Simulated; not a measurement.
Reaction (substitution at a C–Si bond): `N#C[SiH2]CF` + `NBO` → `NBOCF` + `N#C[SiH3]`

Gas-phase electronic energies from the program, PBE0-D4/def2-TZVP geometries. CCSD(T)/CBS is the MP2 limit (def2-TZVPP, def2-QZVPP) plus CCSD(T) − MP2 in def2-TZVPP, frozen cores. This one scheme is used for every species. Functionals use def2-TZVPP. B3LYP here is the variant with VWN-RPA as its local correlation; programs differ in this. One conformer a species, not always the lowest.

(1) Is it downhill or uphill in electronic energy at CCSD(T)/CBS, and by how much? (Estimate.)

(2) What do these levels give: PBE-D4, ωB97M-V, B2PLYP, r2SCAN, B3LYP, SCS-MP2/def2-TZVPP, CCSD/def2-TZVPP, HF/def2-QZVPP, MP2/def2-QZVPP, SCS-MP2/def2-QZVPP, MP2/CBS(def2), CCSD/CBS(def2)? (Estimate.)

Largest T1 diagnostic among the species: 0.013.

Answers

(1) Computed: Uphill: ΔE = +0.28 eV.

(2) The program gave: PBE-D4 0.28, ωB97M-V 0.26, B2PLYP 0.24, r2SCAN 0.25, B3LYP 0.23, SCS-MP2/def2-TZVPP 0.23, CCSD/def2-TZVPP 0.22, HF/def2-QZVPP 0.11, MP2/def2-QZVPP 0.30, SCS-MP2/def2-QZVPP 0.27, MP2/CBS(def2) 0.33, CCSD/CBS(def2) 0.28 eV.

In def2-TZVPP, CCSD(T) changes the Hartree–Fock value by +0.12 eV (the triples alone add +0.00 eV) and MP2 changes it by +0.16 eV.

Wall times of runs on species here (6 to 10 atoms): PBE-D4/def2-TZVPP single point (4 runs), 0.7 to 3.2 s each; PBE0-D4/def2-TZVP vibrational analysis (3 runs), 17 s to 2.8 min each. They ran on 2 to 4 threads of Arm Neoverse V2 (where recorded). Some hosts were shared, so the times are rough. The program was a development build.
